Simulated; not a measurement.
Values are calculated unless marked as measured or tabulated.
Minus the highest occupied eigenvalue as an estimate of the ionisation energy, Am60+ to Am79+. The LB94 potential has the -1/r tail that LDA and GGA lack but no energy functional. Level of theory: Dirac Kohn-Sham, LB94 model potential, spin-unpolarised, spherical densities, finite nucleus; open shells fill j = l - 1/2 first; Fermi nuclear charge, rms radius 5.9048 fm (a radial shooting solver on a logarithmic mesh with Libxc functionals).

| species | configuration | HOMO | -e(HOMO) (eV) | <r> (bohr) | IE, NIST (eV) | kind |
|---|---|---|---|---|---|---|
| Am60+ | [Ar] 3d10 4s2 4p5 | 4p3/2 | 4042.9 | 0.296 | 4033 | theory |
| Am61+ | [Ar] 3d10 4s2 4p4 | 4p3/2 | 4122.8 | 0.295 | 4115 | theory |
| Am62+ | [Ar] 3d10 4s2 4p3 | 4p3/2 | 4203.4 | 0.294 | 4191 | theory |
| Am63+ | [Ar] 3d10 4s2 4p2 | 4p1/2 | 4669.5 | 0.267 | 4642 | theory |
| Am64+ | [Ar] 3d10 4s2 4p1 | 4p1/2 | 4758.5 | 0.266 | 4733 | theory |
| Am65+ | [Ar] 3d10 4s2 | 4s1/2 | 4997.0 | 0.271 | 4960 | theory |
| Am66+ | [Ar] 3d10 4s1 | 4s1/2 | 5085.9 | 0.270 | 5050 | theory |
| Am67+ | [Ar] 3d10 | 3d5/2 | 8019.3 | 0.130 | 8040 | theory |
| Am68+ | [Ar] 3d9 | 3d5/2 | 8197.4 | 0.130 | 8210 | theory |
| Am69+ | [Ar] 3d8 | 3d5/2 | 8377.1 | 0.129 | 8390 | theory |
| Am70+ | [Ar] 3d7 | 3d5/2 | 8558.2 | 0.128 | 8590 | theory |
| Am71+ | [Ar] 3d6 | 3d5/2 | 8740.8 | 0.127 | 8770 | theory |
| Am72+ | [Ar] 3d5 | 3d5/2 | 8924.8 | 0.127 | 8950 | theory |
| Am73+ | [Ar] 3d4 | 3d3/2 | 9355.9 | 0.121 | 9380 | theory |
| Am74+ | [Ar] 3d3 | 3d3/2 | 9549.8 | 0.120 | 9560 | theory |
| Am75+ | [Ar] 3d2 | 3d3/2 | 9745.2 | 0.120 | 9770 | theory |
| Am76+ | [Ar] 3d1 | 3d3/2 | 9942.1 | 0.119 | 9960 | theory |
| Am77+ | [Ar] | 3p3/2 | 10494.0 | 0.139 | 10490 | theory |
| Am78+ | [Ne] 3s2 3p5 | 3p3/2 | 10663.9 | 0.139 | 10650 | theory |
| Am79+ | [Ne] 3s2 3p4 | 3p3/2 | 10834.8 | 0.138 | 10830 | theory |

Reference values: NIST Atomic Spectra Database (exp. = measured, semi-emp. = semi-empirical, theory = theoretical value adopted there). Spin polarisation and multiplet splitting are left out.

Beside tabulated values, note that spin-unpolarised runs miss the spin-polarisation part of the exchange energy of open shells.

Cost: 20 timed runs behind this took 0.04 to 0.06 s of wall time each (median 0.05 s), on one thread (processor not recorded).
